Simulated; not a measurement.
Program: an electronic-structure code.

The input (input.yaml):

```yaml
crystal:
  lattice:
    - [7.67918, 0.0, 0.0]
    - [0.0, 7.67918, 0.0]
    - [0.0, 0.0, 21.219735]
  atoms:
    - { symbol: H, position: [0.409392, 0.0, 0.0471259] }
    - { symbol: H, position: [0.090608, 0.0, 0.0471259] }
    - { symbol: H, position: [0.909392, 0.0, 0.0471259] }
    - { symbol: H, position: [0.590608, 0.0, 0.0471259] }
    - { symbol: H, position: [0.409392, 0.5, 0.0471259] }
    - { symbol: H, position: [0.090608, 0.5, 0.0471259] }
    - { symbol: H, position: [0.909392, 0.5, 0.0471259] }
    - { symbol: H, position: [0.590608, 0.5, 0.0471259] }
    - { symbol: Si, position: [0.25, 0.0, 0.0879134] }
    - { symbol: Si, position: [0.75, 0.0, 0.0879134] }
    - { symbol: Si, position: [0.25, 0.5, 0.0879134] }
    - { symbol: Si, position: [0.75, 0.5, 0.0879134] }
    - { symbol: Si, position: [0.27456717, 0.25118996, 0.15456305] }
    - { symbol: Si, position: [0.75772703, 0.25458478, 0.14533567] }
    - { symbol: Si, position: [0.23235749, 0.74994782, 0.15112569] }
    - { symbol: Si, position: [0.73374963, 0.75025877, 0.15306093] }
    - { symbol: Si, position: [0.00928023, 0.25391614, 0.20451991] }
    - { symbol: Si, position: [0.52833234, 0.26732712, 0.21543064] }
    - { symbol: Si, position: [-0.00565622, 0.74151469, 0.21715839] }
    - { symbol: Si, position: [0.48070581, 0.76036517, 0.2156433] }
    - { symbol: Si, position: [-0.01415294, 0.00144316, 0.27299828] }
    - { symbol: Si, position: [0.4985864, 0.00490187, 0.27427915] }
    - { symbol: Si, position: [-0.00927022, 0.48860367, 0.27577762] }
    - { symbol: Si, position: [0.50073689, 0.51598731, 0.27999027] }
    - { symbol: Si, position: [0.23428211, 0.11642735, 0.29380306] }
    - { symbol: Si, position: [0.7428293, 0.08006569, 0.33218662] }
    - { symbol: Si, position: [0.24029404, 0.40732583, 0.32441002] }
    - { symbol: Si, position: [0.73928557, 0.39646908, 0.32951772] }
    - { symbol: Cl, position: [0.76782976, 0.03013648, 0.4261457] }
    - { symbol: Cl, position: [0.26379022, 0.45449908, 0.42040234] }
    - { symbol: Cl, position: [0.78643562, 0.49504331, 0.41802443] }
basis:
  ecutwfc: 420.0
kpoints:
  mp_grid: { grid: [1, 1, 1] }
hamiltonian:
  xc: pbe
  pseudopotentials: { kind: paw, paw: { folder: soft_1 } }
scf:
  occupations: { method: fermi_dirac, width: 0.02 }
  lower_state_search: "off"
  max_iter: 96
md:
  timestep: -0.5
  n_steps: 25
  ensemble: nvt_nose_hoover
  temperature: 1000.0
  initial_velocities: maxwell_boltzmann
  seed: 912065
  nose_hoover: { tau: 200.0, chain_length: 1 }
  constraints: [{ sites: [0, 1, 2, 3, 4, 5, 6, 7, 8, 9, 10, 11] }]
```

Command:

```bash
$ dft run input.yaml --threads 1 --pin off --max-ram 3072MiB --backend cpu --events-out ev --progress --plain --runs-dir out
```

**Question.** What happens when this is run?

**Answer.** The program refused the input.

```
Error: invalid value for `md.timestep`: must be finite and > 0; got -0.5 fs
```

The PBE dynamics run behind this (31 atoms in its input) lasted 0.05 s of wall time on one thread of Intel Xeon at 2.5 GHz (Skylake/Cascade Lake). The host was shared with other jobs. The program was a development build.
